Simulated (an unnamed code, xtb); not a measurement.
# Isomers of C4H5ClOSi in order of energy

5 gas-phase structures of C4H5ClOSi, from a drawn sample of its isomers (lower ones may exist). Each was relaxed with GFN2-xTB:

A. `O[Si]1(Cl)C=CC=C1`, a singlet
B. `OC1=C[Si@@H](Cl)C=C1`, a singlet
C. `OC1=CC=C[Si@@H]1Cl`, a singlet
D. `O[Si@@H]1C=CC=C1Cl`, a singlet
E. `O[Si@@H]1C=CC(Cl)=C1`, a singlet

Task: Estimate their order in r2SCAN-D4/def2-SVP energy at these geometries, lowest first.

Result: Calculated order at r2SCAN-D4/def2-SVP: A (0.0), B (107.7), C (138.4), E (148.3), D (159.8) kJ/mol.

Energies above the lowest of each column, in kJ/mol; the last columns are at PBE-D3(BJ)/def2-SVP geometries and were run for some of them only (a dash: not run or not comparable):

```json
{"structure": "A", "GFN2-xTB": "0.0", "HF/STO-3G": "0.0", "r2SCAN-D4/def2-SVP": "0.0", "PBE-D3(BJ)/def2-SVP": "0.0", "CCSD(T)/def2-SVP + ΔMP2/def2-TZVPP": "0.0"}
{"structure": "B", "GFN2-xTB": "77.6", "HF/STO-3G": "41.7", "r2SCAN-D4/def2-SVP": "107.7", "PBE-D3(BJ)/def2-SVP": "99.0", "CCSD(T)/def2-SVP + ΔMP2/def2-TZVPP": "139.1"}
{"structure": "C", "GFN2-xTB": "88.8", "HF/STO-3G": "56.6", "r2SCAN-D4/def2-SVP": "138.4", "PBE-D3(BJ)/def2-SVP": "125.1", "CCSD(T)/def2-SVP + ΔMP2/def2-TZVPP": "173.0"}
{"structure": "E", "GFN2-xTB": "70.4", "HF/STO-3G": "154.6", "r2SCAN-D4/def2-SVP": "148.3", "PBE-D3(BJ)/def2-SVP": "–", "CCSD(T)/def2-SVP + ΔMP2/def2-TZVPP": "–"}
{"structure": "D", "GFN2-xTB": "77.8", "HF/STO-3G": "160.3", "r2SCAN-D4/def2-SVP": "159.8", "PBE-D3(BJ)/def2-SVP": "–", "CCSD(T)/def2-SVP + ΔMP2/def2-TZVPP": "–"}
```

Every level run on A puts it lowest or level with the lowest. Flexible structures stand in one conformer each, not always the lowest. Frequencies (GFN2-xTB) were run for A, B, C alone. The ΔMP2 step shifts differences by up to 23.3 kJ/mol, which makes them less sure. ΔMP2 is the change of the MP2 energy from the smaller to the larger basis.

Over these structures GFN2-xTB departs from r2SCAN-D4/def2-SVP by 26.3 kJ/mol on average once a common shift is removed. The r2SCAN-D4/def2-SVP energy: about 1.5 s on a shared host (unnamed code).

Hardware for the timed runs behind this: 2 threads of Intel Xeon 6975P-C (Granite Rapids). The machines were shared, and the unnamed code was a development build.
